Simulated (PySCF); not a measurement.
States of one metal complex from SC-NEVPT2 in the d shell, PySCF, above the ground state:

```
2S+1  degeneracy  energy / cm⁻¹  f (electric dipole)
   5           1              0                    –
   5           1           8009              7.5e-10
   3           1           9748                    –
   3           2           9974                    –
   5           1          16868              1.9e-08
   5           2          17142              1.9e-08
   1           1          18272                    –
   3           1          18396                    –
   3           1          18406                    –
   3           1          18555                    –
   1           2          18840                    –
   3           1          18875                    –
```

Which of these complexes, all computed at model or optimised geometries, gave the data?
A. [CrF4]2- (d4, tetrahedral)
B. [Cr(NCH)6]2+ (d4, octahedral)
C. [Fe(CN)4]2- (d6, tetrahedral)
D. FeF2 (d6, linear)

B. [Cr(NCH)6]2+ (d4, octahedral) has 5Eg-like, then 5Eg-like at 8009, 3T1g-like at 9748 cm⁻¹ (NEVPT2). The others: FeF2 (d6, linear) has 5Δg, then 5Σg+ at 8132, 5Πg at 9383 cm⁻¹ (NEVPT2); [CrF4]2- (d4, tetrahedral) has 5T2, then 5E at 4726, 3T1 at 14317 cm⁻¹ (NEVPT2); [Fe(CN)4]2- (d6, tetrahedral) has 5E, then 5T2 at 8227, 3T1 at 10391 cm⁻¹ (NEVPT2).

On [Cr(NCH)6]2+: NEVPT2 lifts 5T2g-like from 13770 to 16868 cm⁻¹; on the d shell alone it tends to overshoot states that fill the eg-type orbitals.

Run times: 4 timed runs behind this (inputs of 3 to 19 atoms) took 6.8 to 60 s of wall time each, on one thread of Arm Neoverse V1 or Intel Xeon 6975P-C. The hosts were shared with other jobs, which can slow a run.
